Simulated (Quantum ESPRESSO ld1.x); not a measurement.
Ne+, configuration [He] 2s2 2p5.

Calculated with ld1.x of Quantum ESPRESSO 7.5: non-relativistic Kohn-Sham, LDA (Slater exchange, Perdew-Zunger correlation), spin-polarised, spherical densities, point nucleus; open shells are filled with parallel spins first.

Energy parts (hartree):
| part | energy |
|---|---|
| total | -127.4116 |
| kinetic | 126.9586 |
| electron-nucleus | -301.9049 |
| Hartree | 58.6830 |
| exchange-correlation | -11.1483 |

Orbitals (lengths in bohr, moments of r in powers of bohr; r(max) is where P^2 peaks; r(90%) holds 90 % of the orbital's charge):
\begin{tabular}{lrrrrr}
orbital & occ. & eigenvalue (hartree) & r(max) & r(90%) & <r> \\ \hline
1s up & 1 & -31.1504 & 0.1033 & 0.284 & 0.1590 \\
1s down & 1 & -31.1132 & 0.1033 & 0.284 & 0.1588 \\
2s up & 1 & -2.05788 & 0.6740 & 1.38 & 0.8667 \\
2s down & 1 & -1.99019 & 0.6771 & 1.40 & 0.8745 \\
2p up & 3 & -1.22427 & 0.5983 & 1.51 & 0.8760 \\
2p down & 2 & -1.15463 & 0.6041 & 1.54 & 0.8932 \\
3s up & 0 & -0.24795 & 2.857 & 5.30 & 3.465 \\
3s down & 0 & -0.24262 & 2.904 & 5.38 & 3.520 \\
3p up & 0 & -0.14326 & 3.699 & 7.24 & 4.625 \\
3p down & 0 & -0.14017 & 3.789 & 7.38 & 4.724 \\
\end{tabular}

The highest occupied level is 2p down at -31.419 eV. Spin moment in Bohr magnetons: 1. The density falls to 0.001 e/bohr^3 at r = 2.63 bohr. Summed over all electrons, <r^2> = 6.947 bohr^2, which gives a Langevin (diamagnetic) susceptibility term of -5.5 x 10^-6 cm^3/mol. For comparison, the ionisation energy in NIST's Atomic Spectra Database is 40.963 eV (measured). In exact Kohn-Sham theory the highest level is minus the ionisation energy, but local and semilocal functionals leave it too shallow, through self-interaction and a potential that decays too fast; potentials with the right tail come closer.

Cost: the calculation behind this took 0.62 s on one thread (processor not recorded).
